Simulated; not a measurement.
Ideal-gas functions of H₃O₄Si (`[O][Si](O)(O)O`) radical at 400 K and 1 bar, from a frequency run at PBE0-D4/def2-TZVP.

Molar mass 95.11 g/mol, point group C1 (symmetry number 1), electronic degeneracy 2, moments of inertia 114.748, 121.917, 134.961 u Å². Harmonic wavenumbers (cm⁻¹, unscaled): 134, 219, 233, 295, 320, 338, 348, 381, 768, 816, 822, 831, 905, 1002, 1024, 3916, 3925, 3932.

Use S(trans) = R[1.5 ln M + 2.5 ln T − 1.1517]; rotational temperatures θ = 24.2544 K / I; S(rot) = R[ln(√π/σ · √(T³/θAθBθC)) + 1.5]; for each mode x = 1.438777 ν̃/T, S = R[x/(eˣ − 1) − ln(1 − e⁻ˣ)] and H = RT x/(eˣ − 1); 1 cm⁻¹ = 0.0119627 kJ/mol; R = 8.31446 J/(mol·K).

Problem. By hand: the entropy, in J/(mol·K).

Solution. Translation 171.8. Rotation: θ = 0.2114, 0.1989, 0.1797 K, giving 112.3. Vibration, mode by mode: 14.46, 10.51, 10.02, 8.20, 7.59, 7.18, 6.97, 6.32, 2.09, 1.82, 1.79, 1.75, 1.41, 1.07, 1.00, 0.00, 0.00, 0.00, in all 82.2. Electronic 5.8. Sum 372.1 J/(mol·K).

Problem. By hand: H − E and G − E in kJ/mol, counted from the electronic energy.

Solution. Zero-point energy ½ × 20209 × 0.0119627 = 120.9; thermal vibration 18.8; translation, rotation and pV give 4 RT = 13.3. H − E = 153.0 kJ/mol, and G − E = 153.0 − 400 × 372.1/1000 = 4.2 kJ/mol.

Vibration gives 22 % of the entropy, 14.5 J/(mol·K) of it from the mode under 150 cm⁻¹: soft modes count most, and the harmonic formula is weakest for them. The sum counts one conformer and one mirror image; others add a mixing term.

Wall-clock times of runs on this molecule (8 atoms): PBE0-D4/def2-TZVP vibrational analysis, 57 s; PBE0-D4/def2-TZVP relaxation, 64 s. They ran on 4 threads of Intel Xeon 6975P-C. The hosts were shared with other jobs. The program was a development build.
